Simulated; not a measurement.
Species: neutral boron. Configuration: [He] 2s2 2p1 (the NIST ground configuration). All-electron calculation, non-relativistic Kohn-Sham, LDA (Slater exchange, Perdew-Zunger correlation), spin-polarised, spherical densities, point nucleus; open shells are filled with parallel spins first. Program: a radial shooting solver on a logarithmic mesh with Libxc functionals.

Local quantities along the radius. ELF = 1/(1 + alpha^2) is the electron localisation function; alpha = (tau - tau_W)/tau_unif compares the Pauli kinetic energy density with that of the uniform gas (summed over spins); -r V(r) is the screened charge that the Kohn-Sham potential of spin up presents (atomic units); r v_xc is r times the local exchange-correlation potential of spin up (hartree bohr).

r (bohr)	ELF	alpha	-r V(r)	r v_xc
0.01241	1.000	0.0005091	4.910	-0.05002
0.01388	1.000	0.0005196	4.899	-0.05568
0.01541	1.000	0.0005307	4.888	-0.06148
0.01723	1.000	0.0005444	4.874	-0.06836
0.01912	1.000	0.0005590	4.860	-0.07538
0.02139	1.000	0.0005771	4.843	-0.08370
0.02373	1.000	0.0005966	4.826	-0.09217
0.02654	1.000	0.0006210	4.805	-0.1022
0.02945	1.000	0.0006475	4.783	-0.1123
0.03294	1.000	0.0006810	4.756	-0.1242
0.03655	1.000	0.0007177	4.729	-0.1362
0.04089	1.000	0.0007648	4.696	-0.1502
0.04537	1.000	0.0008172	4.663	-0.1643
0.05074	1.000	0.0008855	4.622	-0.1806
0.05631	1.000	0.0009629	4.581	-0.1968
0.06298	1.000	0.001066	4.531	-0.2155
0.06988	1.000	0.001185	4.480	-0.2339
0.07816	1.000	0.001347	4.420	-0.2547
0.08673	1.000	0.001541	4.359	-0.2750
0.09701	1.000	0.001812	4.287	-0.2977
0.1085	1.000	0.002176	4.209	-0.3211
0.1204	1.000	0.002634	4.130	-0.3431
0.1347	1.000	0.003315	4.039	-0.3669
0.1494	1.000	0.004211	3.949	-0.3888
0.1671	1.000	0.005613	3.847	-0.4115
0.1855	1.000	0.007557	3.747	-0.4314
0.2074	1.000	0.01079	3.634	-0.4510
0.2302	1.000	0.01556	3.525	-0.4669
0.2574	0.999	0.02406	3.405	-0.4808
0.2857	0.999	0.03760	3.289	-0.4902
0.3195	0.996	0.06373	3.162	-0.4960
0.3545	0.988	0.1089	3.042	-0.4969
0.3965	0.960	0.2034	2.909	-0.4929
0.44	0.875	0.3786	2.782	-0.4848
0.4922	0.634	0.7604	2.643	-0.4726
0.5461	0.323	1.447	2.511	-0.4597
0.6108	0.121	2.692	2.368	-0.4481
0.6778	0.057	4.066	2.238	-0.4440
0.7581	0.043	4.720	2.104	-0.4514
0.8412	0.061	3.924	1.986	-0.4713
0.9409	0.145	2.425	1.865	-0.5048
1.052	0.370	1.304	1.746	-0.5456
1.168	0.643	0.7455	1.636	-0.5854
1.306	0.823	0.4636	1.515	-0.6260
1.449	0.892	0.3483	1.402	-0.6586
1.621	0.919	0.2971	1.282	-0.6858
1.799	0.925	0.2841	1.174	-0.7023
2.012	0.921	0.2935	1.064	-0.7094
2.232	0.907	0.3210	0.9675	-0.7055
2.497	0.877	0.3738	0.8716	-0.6898
2.771	0.830	0.4520	0.7892	-0.6651
3.099	0.747	0.5827	0.7066	-0.6281
3.438	0.627	0.7706	0.6344	-0.5855
3.846	0.458	1.088	0.5602	-0.5324
4.268	0.293	1.554	0.4937	-0.4782
4.773	0.152	2.364	0.4246	-0.4168
5.296	0.072	3.592	0.3629	-0.3590
5.924	0.029	5.801	0.3001	-0.2984
6.573	0.011	9.305	0.2460	-0.2453
7.352	0.004	16.02	0.1933	-0.1931
8.158	0.001	27.64	0.1504	-0.1502
9.125	0.000	52.62	0.1109	-0.1108

On this mesh the ELF has minima near r = 0.76 bohr, which separate the shells, and maxima near 1.8 (0.93).

Self-consistent cycle (total energy in hartree, residual of the potential): 1: -24.340423, 3e-01; 2: -24.346758, 2e-01; 3: -24.351805, 6e-03; 4: -24.351827, 4e-03; 5: -24.351767, 2e-02; 6: -24.351829, 8e-05; 7: -24.351829, 2e-05; 8: -24.351829, 5e-06; 9: -24.351829, 4e-07; 10: -24.351829, 2e-07; 11: -24.351829, 5e-08; 12: -24.351829, 2e-09; 13: -24.351829, 8e-11.

Time and hardware: the calculation behind this needed 0.09 s (wall time) on one thread (processor not recorded).
